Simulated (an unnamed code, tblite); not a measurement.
Forces on Cu(acnac)(C2H2) (C₇H₁₀CuNO) at its PBE-D4/def2-SVP geometry. Charge 0, multiplicity 1.

The xTB rows come from tblite. The restricted singlet is unstable towards broken spin symmetry in Hartree–Fock (as tested in another run); at PBE0-D4/def2-TZVP this wasn't settled.

GFN1-xTB (tblite), largest force 1.19 eV/Å:

```xyz
20
positions Å, forces eV/Å
Cu    0.323   -1.646    0.770    0.378   -0.232   -0.159
O     1.325   -0.741   -0.624   -0.427    1.008   -0.271
C     0.994    0.419   -1.066   -0.207   -0.181    0.325
C     1.899    0.988   -2.146    0.195    0.312   -0.317
C    -0.105    1.194   -0.641    0.224   -0.233   -0.047
C    -1.055    0.837    0.353    0.187   -0.488    0.060
C    -2.187    1.811    0.612   -0.306    0.267    0.079
N    -1.018   -0.302    1.035   -0.519    1.052   -0.215
H     1.317    1.307   -3.035    0.262   -0.229    0.484
H     2.439    1.883   -1.772   -0.294   -0.510   -0.126
H     2.641    0.226   -2.447   -0.375    0.368    0.149
H    -0.243    2.170   -1.128    0.059   -0.460    0.223
H    -1.817    2.855    0.647   -0.116   -0.545   -0.005
H    -2.707    1.591    1.565    0.294    0.061   -0.486
H    -2.934    1.759   -0.208    0.425   -0.051    0.409
H    -1.786   -0.384    1.708    0.177    0.271   -0.324
C     1.191   -3.361    1.135   -0.683   -0.271    0.723
C     0.178   -3.244    1.888    0.807   -0.533   -0.329
H     2.079   -3.817    0.695   -0.693    0.258    0.405
H    -0.536   -3.543    2.657    0.612    0.135   -0.579
```

GFN2-xTB (tblite), largest force 1.52 eV/Å:

```
Cu 0.117 0.203 -0.213
O -0.400 0.662 -0.079
C -0.314 -0.347 0.508
C 0.139 0.266 -0.253
C 0.047 -0.241 0.104
C 0.354 -0.384 -0.139
C -0.199 0.281 0.015
N -0.203 0.741 -0.281
H 0.284 -0.245 0.543
H -0.325 -0.549 -0.142
H -0.417 0.411 0.173
H 0.076 -0.592 0.289
H -0.147 -0.613 -0.015
H 0.315 0.079 -0.526
H 0.461 -0.043 0.442
H 0.300 -0.023 -0.248
C -1.183 0.006 0.956
C 1.227 -0.374 -0.771
H -0.820 0.434 0.399
H 0.687 0.328 -0.760
```

PBE0-D4/def2-TZVP (unnamed code), largest force 1.54 eV/Å:

```
Cu 0.130 -0.232 0.047
O -0.361 0.919 -0.256
C -0.128 -0.338 0.314
C 0.105 0.072 -0.115
C 0.085 -0.108 -0.009
C 0.158 -0.487 0.120
C -0.150 0.169 0.020
N -0.411 0.749 -0.133
H 0.252 -0.168 0.452
H -0.269 -0.444 -0.145
H -0.374 0.368 0.149
H 0.078 -0.512 0.246
H -0.143 -0.518 -0.021
H 0.276 0.082 -0.463
H 0.387 -0.016 0.383
H 0.455 0.117 -0.445
C -1.216 0.076 0.942
C 1.238 -0.272 -0.847
H -0.538 0.315 0.242
H 0.425 0.227 -0.483
```

Wall times with 20 atoms in the input: PBE0-D4/def2-TZVP single point in the unnamed code, 25 s on 4 threads, on Arm Neoverse V1. The hosts were shared with other jobs. The unnamed code was a development build.
